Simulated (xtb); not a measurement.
Al2Br4F2, singlet, geometry from GFN2-xTB (such geometries of metal compounds can be far from the true shape); GFN1-xTB run with xtb.

xtb was given this input:
```
$ xtb mol.xyz --gfn 1 --acc 0.1 --json

# file mol.xyz
8

Al     1.44833137    -0.00456803     0.00615015
Al    -1.44833137     0.00456803    -0.00615015
F      0.00360269     1.15540306     0.00976137
Br     2.33693806    -0.02457620     2.04644962
Br     2.35434180     0.00977992    -2.02652870
F     -0.00360269    -1.15540306    -0.00976137
Br    -2.35434180    -0.00977992     2.02652870
Br    -2.33693806     0.02457620    -2.04644962
```

What the program printed (banner, timings and long lists left out):

```
   ID    Z sym.   atoms
    1   13 Al     1, 2
    2    9 F      3, 6
    3   35 Br     4, 5, 7, 8

           -------------------------------------------------
          |                Calculation Setup                |
           -------------------------------------------------

           -------------------------------------------------
          |                 G F N 1 - x T B                 |
           -------------------------------------------------

          ...................................................
          :                      SETUP                      :
          :.................................................:
          :  # basis functions                  68          :
          :  # atomic orbitals                  62          :
          :  # shells                           22          :
          :  # electrons                        48          :
          :  # halogen bonds                     0          :
          :  max. iterations                   250          :
          :  Hamiltonian                  GFN1-xTB          :
          :  restarted?                      false          :
          :  GBSA solvation                  false          :
          :  PC potential                    false          :
          :  electronic temp.          300.0000000     K    :
          :  accuracy                    0.1000000          :
          :  -> integral cutoff          0.3500000E+02      :
          :  -> integral neglect         0.1000000E-08      :
          :  -> SCF convergence          0.1000000E-06 Eh   :
          :  -> wf. convergence          0.2000000E-05 e    :
          :  Broyden damping             0.4000000          :
          :  net charge                          0          :
          :  unpaired electrons                  0          :
          ...................................................

 iter      E             dE          RMSdq      gap      omega  full diag
   1    -28.8547697 -0.288548E+02  0.609E+00    4.15       0.0  T
   2    -28.8972753 -0.425056E-01  0.428E+00    5.01       1.0  T
   3    -28.8958678  0.140744E-02  0.216E+00    4.28       1.0  T
   4    -28.9295674 -0.336996E-01  0.155E-01    4.65       1.0  T
   5    -28.9297279 -0.160439E-03  0.197E-02    4.63       1.8  T
   6    -28.9297351 -0.717532E-05  0.169E-03    4.64      21.0  T
   7    -28.9297351 -0.345362E-08  0.373E-04    4.64      94.8  T
   8    -28.9297351 -0.120098E-08  0.700E-06    4.64    5050.5  T
   9    -28.9297351 -0.593303E-12  0.123E-06    4.64   28699.3  T

   *** convergence criteria satisfied after 9 iterations ***

         :::::::::::::::::::::::::::::::::::::::::::::::::::::
         ::                     SUMMARY                     ::
         :::::::::::::::::::::::::::::::::::::::::::::::::::::
         :: total energy             -28.857463874048 Eh    ::
         :: gradient norm              0.057863856413 Eh/a0 ::
         :: HOMO-LUMO gap              4.639726729524 eV    ::
         ::.................................................::
         :: SCC energy               -28.929735063612 Eh    ::
         :: -> electrostatic           0.048728239598 Eh    ::
         :: repulsion energy           0.077976301514 Eh    ::
         :: dispersion energy         -0.005705111950 Eh    ::
         :: halogen bond corr.         0.000000000000 Eh    ::
         :: add. restraining           0.000000000000 Eh    ::
         :: total charge              -0.000000000000 e     ::
         :::::::::::::::::::::::::::::::::::::::::::::::::::::

           -------------------------------------------------
          |                Property Printout                |
           -------------------------------------------------

    * Orbital Energies and Occupations

         #    Occupation            Energy/Eh            Energy/eV
      -------------------------------------------------------------
         1        2.0000           -0.8235470             -22.4099
       ...           ...                  ...                  ...
        12        2.0000           -0.5024464             -13.6723
        13        2.0000           -0.4970161             -13.5245
        14        2.0000           -0.4853081             -13.2059
        15        2.0000           -0.4758915             -12.9497
        16        2.0000           -0.4657493             -12.6737
        17        2.0000           -0.4640220             -12.6267
        18        2.0000           -0.4634166             -12.6102
        19        2.0000           -0.4630111             -12.5992
        20        2.0000           -0.4613688             -12.5545
        21        2.0000           -0.4601251             -12.5206
        22        2.0000           -0.4584760             -12.4758
        23        2.0000           -0.4578700             -12.4593
        24        2.0000           -0.4518302             -12.2949 (HOMO)
        25                         -0.2813233              -7.6552 (LUMO)
        26                         -0.2593071              -7.0561
        27                         -0.1371023              -3.7307
        28                         -0.1320415              -3.5930
        29                         -0.1241579              -3.3785
        30                         -0.1187380              -3.2310
        31                         -0.1148112              -3.1242
        32                         -0.1102156              -2.9991
        33                         -0.1096548              -2.9839
        34                         -0.1087932              -2.9604
        35                         -0.1080002              -2.9388
       ...                                ...                  ...
        62                          1.5550120              42.3140
      -------------------------------------------------------------
                  HL-Gap            0.1705068 Eh            4.6397 eV
             Fermi-level           -0.3665767 Eh           -9.9751 eV

  Mulliken/CM5 charges         n(s)   n(p)   n(d)
     1Al    0.47932  0.32938   0.875  1.002  0.644
     2Al    0.47932  0.32938   0.875  1.002  0.644
     3F    -0.34872 -0.33269   1.766  5.583  0.000
     4Br   -0.06530  0.00166   1.891  5.190 -0.016
     5Br   -0.06530  0.00166   1.891  5.190 -0.016
     6F    -0.34872 -0.33269   1.766  5.583  0.000
     7Br   -0.06530  0.00166   1.891  5.190 -0.016
     8Br   -0.06530  0.00166   1.891  5.190 -0.016

Wiberg/Mayer (AO) data.
largest (>0.10) Wiberg bond orders for each atom

 ---------------------------------------------------------------------------
     #   Z sym  total        # sym  WBO       # sym  WBO       # sym  WBO
 ---------------------------------------------------------------------------
     1  13 Al   3.817 --     5 Br   1.357     4 Br   1.357     3 F    0.530
                             6 F    0.530
     2  13 Al   3.817 --     7 Br   1.357     8 Br   1.357     6 F    0.530
                             3 F    0.530
     3   9 F    1.164 --     1 Al   0.530     2 Al   0.530
     4  35 Br   1.473 --     1 Al   1.357
     5  35 Br   1.473 --     1 Al   1.357
     6   9 F    1.164 --     2 Al   0.530     1 Al   0.530
     7  35 Br   1.473 --     2 Al   1.357
     8  35 Br   1.473 --     2 Al   1.357
 ---------------------------------------------------------------------------

Topologies differ in total number of bonds
Writing topology from bond orders to xtbtopo.mol

 dipole moment from electron density (au)
     X       Y       Z
   0.0000   0.0000   0.0000  total (Debye):    0.000

           -------------------------------------------------
          | TOTAL ENERGY              -28.857463874048 Eh   |
          | GRADIENT NORM               0.057863856413 Eh/α |
          | HOMO-LUMO GAP               4.639726729524 eV   |
           -------------------------------------------------

normal termination of xtb
```
